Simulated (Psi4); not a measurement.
Psi4 was given this input:
```
memory 2 GB

molecule mol {
0 2
C     1.268255   -0.686968    0.054276
C     0.070854    0.067688   -0.355768
C    -1.220381   -0.705141    0.015714
O     0.035776    1.377536    0.162533
H     1.923796   -0.307139    0.812966
H     1.476189   -1.640382   -0.387285
H     0.061400    0.203094   -1.449141
H    -2.088076   -0.127157   -0.291308
H    -1.262361   -0.863778    1.091595
H    -1.234941   -1.668954   -0.483606
H     0.125418    1.330557    1.121190
}

set {
  basis 3-21g
  reference uks
}

energy('m06-2x')
print_variables()
```

Problem. Predict the <S^2> from M06-2X/3-21G run with Psi4.

Solution. 0.754

Problem. What nuclear repulsion energy does M06-2X/3-21G give?

Solution. 127.0052 Eh

Problem. What total energy does M06-2X/3-21G give?

Solution. -192.510521 Ha

Problem. Estimate the dipole moment that M06-2X/3-21G returns for this input.

Solution. 1.81 D

Problem. Give the number of basis functions at the level M06-2X/3-21G.

Solution. 50

These values belong to the state on which the SCF converged, which isn't shown to be the lowest.
